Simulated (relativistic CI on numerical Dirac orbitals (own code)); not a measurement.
## Electric-dipole transitions in Rg VII

Calculated at this level of theory: Dirac-Coulomb-Breit CI, separate exchange-only KLI orbitals for each configuration, a model potential for QED, unscaled Slater integrals (own radial code, finite nucleus).

Configurations in the expansion (outside the closed core [Xe] 4f14 5d10 5f14): 6s2.6p6.6d5, 6s2.6p6.6d4.7s, 6s2.6p6.6d4.6f, 6s2.6p6.6d4.7p, 6s2.6p6.6d3.7s.7p, 6s2.6p6.6d4.6g, 6s2.6p5.6d6, 6s2.6p6.6d4.7d, 6s2.6p6.6d4.8s, 6s2.6p6.6d4.8p, 6s2.6p6.6d3.6f.7s, 6s2.6p6.6d4.7f, 6s2.6p6.6d4.5g, 6s2.6p6.6d4.9s, 6s2.6p6.6d4.8d, 6s2.6p6.6d4.9p, 6s2.6p5.6d5.7s, 6s.6p6.6d6, 6s2.6p6.6d3.7s2, 6s2.6p6.6d2.6f.7s2, 6s2.6p6.6d2.7s2.7p, 6s2.6p6.6d2.6g.7s2, 6s2.6p6.6d2.7s2.7d, 6s2.6p6.6d3.7p2, 6s2.6p6.6d2.7s.7p2, 6s2.6p6.6d2.6f.7p2, 6s2.6p6.6d2.7p3, 6s2.6p6.6d2.6g.7p2, 6s2.6p6.6d2.7p2.7d. Double excitations out of closed p, d and f shells are left out; levels of such configurations are missing from the list, as are those of other unlisted configurations, and high levels can miss mixing partners.

| λ vac (Å) | Lower | Upper | A (s⁻¹) | E lower (eV) | E upper (eV) |
| --- | --- | --- | --- | --- | --- |
| 328.07 | 6s2.6p6.6d5 6S_5/2 [1] | 6s2.6p6.6d4.6f 4G°_7/2 [323] | 5.01e+09 | 0.0000 | 37.7915 |
| 461.29 | 6s2.6p6.6d5 4G_9/2 [16] | 6s2.6p6.6d4.7p 4F°_7/2 [247] | 9.18e+09 | 7.0470 | 33.9248 |
| 462.77 | 6s2.6p6.6d5 2I_11/2 [15] | 6s2.6p6.6d4.7p 2H°_9/2 [245] | 6.45e+09 | 7.0349 | 33.8267 |
| 465.04 | 6s2.6p6.6d5 2I_13/2 [19] | 6s2.6p6.6d4.7p 2H°_11/2 [257] | 1.14e+10 | 7.8048 | 34.4655 |
| 470.60 | 6s2.6p6.6d5 4G_11/2 [6] | 6s2.6p6.6d4.7p 2G°_9/2 [191] | 5.58e+09 | 4.1926 | 30.5388 |
| 473.26 | 6s2.6p6.6d5 2I_11/2 [15] | 6s2.6p6.6d4.7p 4H°_11/2 [232] | 4.96e+09 | 7.0349 | 33.2329 |
| 473.76 | 6s2.6p6.6d5 6S_5/2 [2] | 6s2.6p6.6d4.7p 6P°_3/2 [164] | 6.93e+09 | 2.2926 | 28.4629 |
| 474.84 | 6s2.6p6.6d5 4G_11/2 [6] | 6s2.6p6.6d4.7p 2H°_9/2 [189] | 4.33e+09 | 4.1926 | 30.3036 |
| 475.19 | 6s2.6p6.6d5 4G_7/2 [4] | 6s2.6p6.6d4.7p 4F°_5/2 [183] | 8.26e+09 | 3.7596 | 29.8510 |
| 476.67 | 6s2.6p6.6d5 6S_5/2 [1] | 6s2.6p6.6d4.7p 2D°_3/2 [141] | 7.08e+09 | 0.0000 | 26.0103 |
| 477.96 | 6s2.6p6.6d5 2I_13/2 [19] | 6s2.6p6.6d4.7p 2I°_13/2 [241] | 6.37e+09 | 7.8048 | 33.7452 |
| 481.12 | 6s2.6p6.6d5 4G_9/2 [8] | 6s2.6p6.6d4.7p 2F°_7/2 [188] | 5.86e+09 | 4.4958 | 30.2656 |
| 481.29 | 6s2.6p6.6d5 2I_11/2 [15] | 6s2.6p6.6d4.7p 4F°_9/2 [226] | 5.13e+09 | 7.0349 | 32.7958 |
| 569.01 | 6s2.6p6.6d5 6S_5/2 [2] | 6s2.6p6.6d4.7p 4G°_5/2 [123] | 2.63e+09 | 2.2926 | 24.0822 |
| 576.96 | 6s2.6p6.6d5 6S_5/2 [1] | 6s2.6p6.6d4.7p 4P°_5/2 [103] | 3.90e+09 | 0.0000 | 21.4893 |
| 580.39 | 6s2.6p6.6d5 6S_5/2 [1] | 6s2.6p6.6d4.7p 4D°_7/2 [102] | 3.19e+09 | 0.0000 | 21.3621 |
| 586.36 | 6s2.6p6.6d5 4G_11/2 [6] | 6s2.6p6.6d4.7p 2H°_11/2 [135] | 3.93e+09 | 4.1926 | 25.3374 |
| 616.65 | 6s2.6p6.6d4.7s 4H_11/2 [48] | 6s2.6p6.6d4.7p 4I°_13/2 [234] | 5.67e+09 | 13.2182 | 33.3244 |
| 618.90 | 6s2.6p6.6d4.7s 4H_13/2 [50] | 6s2.6p6.6d4.7p 4I°_15/2 [243] | 7.32e+09 | 13.7264 | 33.7593 |
| 621.17 | 6s2.6p6.6d4.7s 2I_13/2 [73] | 6s2.6p6.6d4.7p 2K°_15/2 [315] | 7.14e+09 | 17.5061 | 37.4660 |

Terms are leading LS components. Brackets give the number of a level in order of energy, since labels repeat. The list gives strong lines, with weight on those to low levels, without lines whose two gauges differ by over a factor of 2.5, among the lowest 400 of 8306 levels, so that lines to higher ones, which can be the strongest, are missing. Levels whose partners in the same complex of configurations lie outside the list can be far off, and so can their lines. Rates are taken at the computed energies, electric ones in the length gauge.

At this charge configurations can still be misplaced by up to about 7 % of their energy. Terms inside the open d or f shell come out 10 to 20 % too wide with unscaled integrals. Levels and lines within the n = 5 or 6 shells can be off by up to 10 % or somewhat more, and those that change n by about 2 %, since core polarisation is missing.

LS names give the leading component of a level, which can be under half, so a name can repeat, a term be missing and a line seem to break the LS rules.

Time and hardware: the calculation behind this needed 14 s of wall time on one thread of Intel Xeon Platinum 8375C (Ice Lake). The host was shared with other jobs.
